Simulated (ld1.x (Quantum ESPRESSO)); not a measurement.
**Building the ultrasoft potential for chromium (PBE, scalar-relativistic).**

The input file (ld1.x (Quantum ESPRESSO) 7.5):

```
&input
   title='Cr', zed=24., rel=1, dft='PBE', iswitch=3,
   config='[Ar] 3d6 4s0 4p0',
   nld=3, rlderiv=1.95, eminld=-7.0, emaxld=5.0, deld=0.02
 /
 &inputp
   pseudotype=3, tm=.true., lloc=-1, rcloc=1.20,
   nlcc=.true., rcore=0.75,
   which_augfun='PSQ', rmatch_augfun=0.65,
   file_pseudopw='Cr.UPF', file_wfcaegen='ae.wfc', file_wfcncgen='nc.wfc', file_beta='beta', file_chi='chi', file_wfcusgen='us.wfc'
 /
6
3S  1  0   2.00   0.00  1.20  1.55  0.0
4S  2  0   0.00   0.00  1.20  1.55  0.0
3P  2  1   6.00   0.00  1.50  1.80  0.0
4P  3  1   0.00   0.00  1.50  1.80  0.0
3D  3  2   6.00   0.00  0.85  1.15  0.0
3D  3  2   0.00   1.45  0.85  1.15  0.0
 &test
   configts(1)='3s2 3p6 3d6 4s0 4p0'
 /
```

Command:

```bash
ld1.x < Cr.in > Cr.out
```

Output (shortened: banner, matrices, multipoles, cross overlaps and the repeated all-electron block are left out):

```
Program LD1 v.7.5
     --------------------------- All-electron run ----------------------------

     Cr
     scalar relativistic calculation

     atomic number is 24.00
     dft =PBE   lsd =0 sic =0 latt =0  beta=0.20 tr2=1.0E-14
     Exchange-correlation= PBE
                           (   1   4   3   4   0   0   0)
     mesh =1183 r(mesh) =  99.18097 a.u. xmin = -7.00 dx = 0.01250
     1 Ry =  13.60569312 eV, c = 137.03599908

     n l     nl                  e(Ry)          e(Ha)          e(eV)
     1 0     1S 1( 2.00)      -432.0943      -216.0471     -5878.9422
     2 0     2S 1( 2.00)       -48.8586       -24.4293      -664.7545
     2 1     2P 1( 6.00)       -41.0375       -20.5187      -558.3433
     3 0     3S 1( 2.00)        -5.2753        -2.6376       -71.7738
     3 1     3P 1( 6.00)        -3.1833        -1.5916       -43.3107
     3 2     3D 1( 6.00)        -0.0979        -0.0490        -1.3325
     4 0     4S 1( 0.00)        -0.2613        -0.1306        -3.5551
     4 1     4P 1( 0.00)        -0.0624        -0.0312        -0.8488

     final scf error:  3.4E-15 reached in  36 iterations

     Etot =   -2100.931120 Ry,   -1050.465560 Ha,  -28584.624093 eV

     Ekin =    2122.177345 Ry,    1061.088673 Ha,   28873.693712 eV
     Encl =   -5017.140324 Ry,   -2508.570162 Ha,  -68261.671600 eV
     Eh   =     891.440925 Ry,     445.720463 Ha,   12128.671668 eV
     Exc  =     -97.409067 Ry,     -48.704533 Ha,   -1325.317872 eV

     normalization and overlap integrals

     s(1S/1S) =  1.000000  <r> =   0.0636  <r2> =    0.0054  r(max) =   0.0417
     s(2S/2S) =  1.000000  <r> =   0.2931  <r2> =    0.1015  r(max) =   0.2428
     s(2P/2P) =  1.000000  <r> =   0.2598  <r2> =    0.0831  r(max) =   0.1988
     s(3S/3S) =  1.000000  <r> =   0.9046  <r2> =    0.9463  r(max) =   0.7764
     s(3P/3P) =  1.000000  <r> =   0.9714  <r2> =    1.1177  r(max) =   0.7961
     s(3D/3D) =  1.000003  <r> =   1.7896  <r2> =    5.0771  r(max) =   0.8581
     s(4S/4S) =  1.000000  <r> =   3.5989  <r2> =   15.2332  r(max) =   2.8489
     s(4P/4P) =  1.000000  <r> =   5.8413  <r2> =   41.3342  r(max) =   4.3036

     ------------------------ End of All-electron run ------------------------

     --------------------- Generating US pseudopotential ---------------------

      Generating local potential from pseudized AE potential:
      Matching radius rcloc =   1.2000

      Local pseudo, rcloc= 1.188 Estimated cut-off energy=    17.67 Ry

      Computing core charge for nlcc:

       r > 0.76 : true rho core
       r < 0.76 : rho core = a sin(br)/r    a=   1.15  b=   3.75

      Integrated core pseudo-charge :   0.27
      Wfc-us  3S rcutus= 1.564  Estimated cut-off energy=    22.31 Ry
      Wfc-us  4S rcutus= 1.564  Estimated cut-off energy=    45.76 Ry
      Wfc-us  3P rcutus= 1.817  Estimated cut-off energy=    25.95 Ry
      Wfc-us  4P rcutus= 1.817  Estimated cut-off energy=    49.15 Ry
      Wfc-us  3D rcutus= 1.158  Estimated cut-off energy=    83.93 Ry
      Wfc-us  3D rcutus= 1.158  Estimated cut-off energy=    90.40 Ry

     Q pseudized with Bessel functions
     Expected ecutrho=     886.7161 due to l1=  2   l2=  2

     ------------------- End of pseudopotential generation -------------------

     Computing logarithmic derivative in   1.94588
     Computing logarithmic derivative in   1.94588
     Computing the partial wave expansion
     R is outside the sphere for l=    0 j= 0.00
     R is outside the sphere for l=    0 j= 0.00
     R is outside the sphere for l=    1 j= 0.00
     R is outside the sphere for l=    1 j= 0.00
     R is outside the sphere for l=    2 j= 0.00
     R is outside the sphere for l=    2 j= 0.00

     ---------------------- Testing the pseudopotential ----------------------

     Cr
     scalar relativistic calculation

     atomic number is 24.00   valence charge is 14.00
     dft =PBE   lsd =0 sic =0 latt =0  beta=0.20 tr2=1.0E-14
     mesh =1183 r(mesh) =  99.18097 xmin = -7.00 dx = 0.01250

     n l     nl             e AE (Ry)        e PS (Ry)    De AE-PS (Ry)
     1 0     3S   1( 2.00)       -5.27528       -5.27527       -0.00000
     2 1     3P   1( 6.00)       -3.18328       -3.18328       -0.00000
     3 2     3D   1( 6.00)       -0.09794       -0.09794        0.00000
     2 0     4S   1( 0.00)       -0.26129       -0.26129       -0.00000
     3 1     4P   1( 0.00)       -0.06238       -0.06238       -0.00000

     eps = 9.2E-15  iter = 19

     Etot =   -2100.931120 Ry,   -1050.465560 Ha,  -28584.624093 eV
     Etotps =  -173.523444 Ry,     -86.761722 Ha,   -2360.906735 eV

     Ekin =      51.459125 Ry,      25.729563 Ha,     700.137069 eV
     Encl =    -384.304799 Ry,    -192.152399 Ha,   -5228.733157 eV
     Ehrt =     148.769122 Ry,      74.384561 Ha,    2024.107014 eV
     Ecxc =     -20.607240 Ry,     -10.303620 Ha,    -280.375786 eV
     (Ecc =      -0.262010 Ry,      -0.131005 Ha,      -3.564830 eV)
     Epseu=      31.160347 Ry,      15.580174 Ha,     423.958125 eV

     ---------------------- End of pseudopotential test ----------------------
```

The ghost test of this file was not conclusive. Its overlap operator is not positive definite in a basis up to 400 Ry (lowest eigenvalue p -2.80), so the file is unfit for use: the generalised eigenproblem breaks down once the basis is large enough, and its test numbers describe a broken file.

Generation and configuration tests took about 3.9 s on one core of a shared server CPU.

Transferability test of the new file with ld1.x, input:

```
&input
   title='Cr', zed=24., rel=1, dft='PBE', iswitch=2,
   config='[Ar] 3d6 4s0 4p0'
 /
 &test
   file_pseudo='Cr.UPF', nconf=8,
   configts(1)='3s2 3p6 3d6 4s0 4p0',
   configts(2)='3s2 3p6 3d5 4s1 4p0',
   configts(3)='3s2 3p6 3d5 4s0 4p0',
   configts(4)='3s2 3p6 3d4 4s0 4p0',
   configts(5)='3s1 3p6 3d5 4s1 4p0',
   configts(6)='3s2 3p6 3d4 4s1 4p0',
   configts(7)='3s2 3p6 3d4 4s1 4p1',
   configts(8)='3s2 3p6 3d2 4s0 4p0'
 /
```

```bash
ld1.x < Cr.test.in > Cr.test.out
```

Pseudopotential blocks of its output, shortened (energy terms left out):

```
     ---------------------- Testing the pseudopotential ----------------------

     n l     nl             e AE (Ry)        e PS (Ry)    De AE-PS (Ry)
     1 0     3S   1( 2.00)       -5.27528       -5.27527       -0.00000
     2 1     3P   1( 6.00)       -3.18328       -3.18328       -0.00000
     3 2     3D   1( 6.00)       -0.09794       -0.09794        0.00000
     2 0     4S   1( 0.00)       -0.26129       -0.26129       -0.00000
     3 1     4P   1( 0.00)       -0.06238       -0.06238       -0.00000

     eps = 9.2E-15  iter = 19

     Etot =   -2100.931120 Ry,   -1050.465560 Ha,  -28584.624093 eV
     Etotps =  -173.523444 Ry,     -86.761722 Ha,   -2360.906735 eV

     ---------------------- End of pseudopotential test ----------------------

          ---------------------- Testing the pseudopotential ----------------------

     n l     nl             e AE (Ry)        e PS (Ry)    De AE-PS (Ry)
     1 0     3S   1( 2.00)       -5.43824       -5.44238        0.00414
     2 1     3P   1( 6.00)       -3.33999       -3.34253        0.00254
     3 2     3D   1( 5.00)       -0.21409       -0.21431        0.00021
     2 0     4S   1( 1.00)       -0.29450       -0.29314       -0.00136
     3 1     4P   1( 0.00)       -0.07265       -0.07199       -0.00066

     eps = 1.2E-15  iter = 17

     Etot =   -2101.058399 Ry,   -1050.529200 Ha,  -28586.355814 eV
     Etotps =  -173.650283 Ry,     -86.825142 Ha,   -2362.632461 eV
     dEtot_ae =      -0.127279 Ry
     dEtot_ps =      -0.126839 Ry,   Delta E=      -0.000441 Ry

     ---------------------- End of pseudopotential test ----------------------

          ---------------------- Testing the pseudopotential ----------------------

     n l     nl             e AE (Ry)        e PS (Ry)    De AE-PS (Ry)
     1 0     3S   1( 2.00)       -5.95220       -5.95296        0.00076
     2 1     3P   1( 6.00)       -3.85684       -3.85717        0.00032
     3 2     3D   1( 5.00)       -0.72577       -0.72524       -0.00053
     2 0     4S   1( 0.00)       -0.73147       -0.73037       -0.00110
     3 1     4P   1( 0.00)       -0.44104       -0.44135        0.00031

     eps = 2.7E-15  iter = 21

     Etot =   -2100.551196 Ry,   -1050.275598 Ha,  -28579.454958 eV
     Etotps =  -173.144266 Ry,     -86.572133 Ha,   -2355.747746 eV
     dEtot_ae =       0.379924 Ry
     dEtot_ps =       0.379179 Ry,   Delta E=       0.000746 Ry

     ---------------------- End of pseudopotential test ----------------------

          ---------------------- Testing the pseudopotential ----------------------

     n l     nl             e AE (Ry)        e PS (Ry)    De AE-PS (Ry)
     1 0     3S   1( 2.00)       -6.99316       -7.01270        0.01954  !
     2 1     3P   1( 6.00)       -4.88474       -4.89962        0.01488  !
     3 2     3D   1( 4.00)       -1.67988       -1.69006        0.01018  !
     2 0     4S   1( 0.00)       -1.37009       -1.36921       -0.00088
     3 1     4P   1( 0.00)       -0.98872       -1.00505        0.01633  !

     eps = 5.3E-15  iter = 28

     Etot =   -2099.371357 Ry,   -1049.685678 Ha,  -28563.402430 eV
     Etotps =  -171.961203 Ry,     -85.980601 Ha,   -2339.651354 eV
     dEtot_ae =       1.559763 Ry
     dEtot_ps =       1.562242 Ry,   Delta E=      -0.002478 Ry

     ---------------------- End of pseudopotential test ----------------------
```

The test run then stopped with an error in chargeps: “negative rho”.
